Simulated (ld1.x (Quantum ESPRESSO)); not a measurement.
**Pseudopotential generation for germanium (Ge): RRKJ, BLYP, scalar-relativistic.**

```json
{"Element": "germanium (Ge)", "Generator": "ld1.x (Quantum ESPRESSO) 7.5", "Type": "norm-conserving RRKJ (Kleinman–Bylander form)", "Functional": "BLYP", "Relativity": "scalar-relativistic", "Frozen core": "[Ar]", "Valence charge": "14", "Reference configuration": "3d10 4s2 4p1 (charge +1)", "Partial waves": "4s (bound): rc 1.25 bohr; 4p (bound): rc 2.05 bohr; 3d (bound): rc 0.85 bohr", "Local potential": "the d channel", "Core correction": "Bessel-smoothed model core inside 0.80 bohr"}
```

All-electron outer shells of the reference configuration (BLYP, scalar-relativistic, ld1.x):

```tsv
shell	level (eV)	outermost node (bohr)	outermost maximum (bohr)
3p	-124.41	0.23	0.54
3d	-38.20	–	0.50
4s	-19.83	0.77	1.71
4p	-11.20	0.82	2.08
```

Does this generation succeed?

No. ld1.x (Quantum ESPRESSO) 7.5 stopped with "compute_chi: n is too large": the Bessel-function wave could not be built (negative determinant in compute_phi), and the routine for χ then failed on it.

The run behind this lasted 0.1 s of wall time on one thread (processor not recorded).
